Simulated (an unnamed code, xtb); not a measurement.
Relative energy of two structures of C3H8AlGa

Structure a: a singlet given by its coordinates. Structure b: a singlet given by its coordinates. Both are isolated molecules in the gas phase, relaxed with r2SCAN-D4/def2-SVP.

a (Å):

| atom | x (Å) | y (Å) | z (Å) |
| --- | --- | --- | --- |
| C | -0.8763 | 2.7016 | -0.2313 |
| C | -1.0945 | 1.4208 | -0.9061 |
| C | -1.7104 | 0.3046 | -0.3964 |
| Al | 0.7176 | 2.1103 | 0.8465 |
| Ga | 0.2942 | -0.6447 | 0.7391 |
| H | -1.6775 | 2.9707 | 0.4774 |
| H | -0.6686 | 3.5316 | -0.9213 |
| H | -0.6142 | 1.3084 | -1.8899 |
| H | -1.8715 | -0.5697 | -1.0333 |
| H | -2.3100 | 0.3668 | 0.5203 |
| H | 0.0244 | 0.9529 | 1.8591 |
| H | 1.3548 | 0.7802 | -0.0187 |
| H | 1.8015 | 3.1002 | 1.4552 |

Close contacts (Å): C1–C2 1.46, C1–Al4 2.01, C2–C3 1.37, C3–Ga5 2.49, Al4–Ga5 2.79, C1–H6 1.10, C1–H7 1.10, C2–H8 1.10, C3–H9 1.09, C3–H10 1.10, Al4–H11 1.69, Al4–H12 1.71, Al4–H13 1.59, Ga5–H11 1.97, Ga5–H12 1.93.

b (Å):

```yaml
atoms:
  - { symbol: C, position_ang: [1.3425, -1.9824, 1.5337] }
  - { symbol: C, position_ang: [0.5484, -0.9161, 1.2906] }
  - { symbol: C, position_ang: [-1.7185, -0.4213, -1.3548] }
  - { symbol: Al, position_ang: [0.0400, -0.2434, -0.5197] }
  - { symbol: Ga, position_ang: [2.5127, 0.4656, -0.1317] }
  - { symbol: H, position_ang: [1.8275, -2.5396, 0.7190] }
  - { symbol: H, position_ang: [1.5472, -2.3602, 2.5459] }
  - { symbol: H, position_ang: [0.1347, -0.4340, 2.1933] }
  - { symbol: H, position_ang: [-2.5032, 0.0416, -0.7322] }
  - { symbol: H, position_ang: [-1.7599, 0.0572, -2.3468] }
  - { symbol: H, position_ang: [-1.9930, -1.4820, -1.4850] }
  - { symbol: H, position_ang: [0.7807, 1.2939, -0.3951] }
  - { symbol: H, position_ang: [1.4856, -0.7075, -1.3021] }
```

Close contacts (Å): C1–C2 1.35, C2–Al4 2.00, C3–Al4 1.95, Al4–Ga5 2.60, C1–H6 1.10, C1–H7 1.10, C2–H8 1.10, C3–H9 1.10, C3–H10 1.10, C3–H11 1.10, Al4–H12 1.71, Al4–H13 1.71, Ga5–H12 1.94, Ga5–H13 1.95.

Task: Estimate E(b) − E(a) at the level CCSD(T)/def2-SVP + ΔMP2/def2-TZVPP.

Result: Calculated at CCSD(T)/def2-SVP + ΔMP2/def2-TZVPP: E(b) − E(a) = −4.2 kcal/mol, so structure b lies lower.

Level by level:

| level | geometry | E(b) − E(a) (kcal/mol) | departure from the last row (kcal/mol) | job, with rough time for the two |
| --- | --- | --- | --- | --- |
| r2SCAN-D4/def2-SVP | r2SCAN-D4/def2-SVP | −0.3 | +3.9 | optimisation, 3 min |
| HF/def2-SVP | r2SCAN-D4/def2-SVP | −6.3 | −2.1 | part of the CCSD(T) run |
| MP2/def2-SVP | r2SCAN-D4/def2-SVP | −1.7 | +2.5 | part of the CCSD(T) run |
| CCSD(T)/def2-SVP | r2SCAN-D4/def2-SVP | −3.0 | +1.2 | single point |
| CCSD(T)/def2-SVP + ΔMP2/def2-TZVPP | r2SCAN-D4/def2-SVP | −4.2 |  | single point, 72 s |

r2SCAN-D4/def2-SVP finds them nearly level. The largest departure from CCSD(T)/def2-SVP + ΔMP2/def2-TZVPP is that of r2SCAN-D4/def2-SVP, 3.9 kcal/mol. Levels run at GFN2-xTB geometries aren't shown. The last row adds to CCSD(T) the change of the MP2 difference between the two basis sets, here −1.2 kcal/mol.

With harmonic frequencies from r2SCAN-D4/def2-SVP (ideal gas, rigid rotor, one conformer each, 298.15 K, 1 atm): on the last row, ΔE + ΔZPE = −4.1 kcal/mol. A mode under 50 cm⁻¹ makes harmonic enthalpies and free energies unreliable, so none is given.

The correlated steps freeze 17 core orbitals; the filled d shell of Ga is correlated, in a basis made for valence electrons. Run with the unnamed code; the last row on 2 threads of Arm Neoverse V1 on a shared host.

Timing: 14 timed runs behind this (inputs of 13 atoms), on 2 threads of Arm Neoverse V1. The machines were shared, and the unnamed code was a development build.
